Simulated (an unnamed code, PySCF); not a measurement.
Dimer: H2O (SMILES O) (first 3 atoms) with CHF3 (SMILES FC(F)F); geometry from B3LYP-D3(BJ)/def2-TZVP, rigid monomers moved along the line of their centres of mass till O1···H8 is 3.93 Å.
(charge 0, multiplicity 1):
```xyz
8

O      0.20833    -0.05705     0.03326
H      0.33080     0.77345    -0.43858
H      0.69397    -0.71782    -0.47160
F      0.63538     1.12831     5.41590
C      0.24388    -0.10204     5.03837
F     -0.87936    -0.40567     5.71030
F      1.19918    -0.97356     5.40867
H      0.08366    -0.14093     3.96185
```

Interaction energies are E(AB) − E(A) − E(B) at the monomers' geometry in the complex; basis-set methods are counterpoise corrected.

Frozen-core correlation. CBS: X⁻³ extrapolation of the correlation energy, Hartree–Fock from the larger set.

Codes used: the unnamed code with Gaussian orbitals; PySCF for the dispersion terms.

```
level                              interaction energy (meV)
---------------------------------  ------------------------
HF/aug-cc-pVDZ                                        -50.1
r2SCAN-D3(BJ)/def2-TZVPPD                             -42.5
r2SCAN-D4/def2-TZVPPD                                 -42.7
B3LYP/def2-TZVPPD                                       [?]
wB97X-V/def2-TZVPPD                                   -46.0
wB97M-V/def2-TZVPPD                                   -45.7
MP2/aug-cc-pVDZ                                       -45.1
MP2/CBS(aug-cc-pVDZ, aug-cc-pVTZ)                     -46.0
SCS-MP2/aug-cc-pVDZ                                   -44.5
```

### Question
What belongs in the gaps?

### Answer

- B3LYP/def2-TZVPPD, interaction energy (meV): -40.3
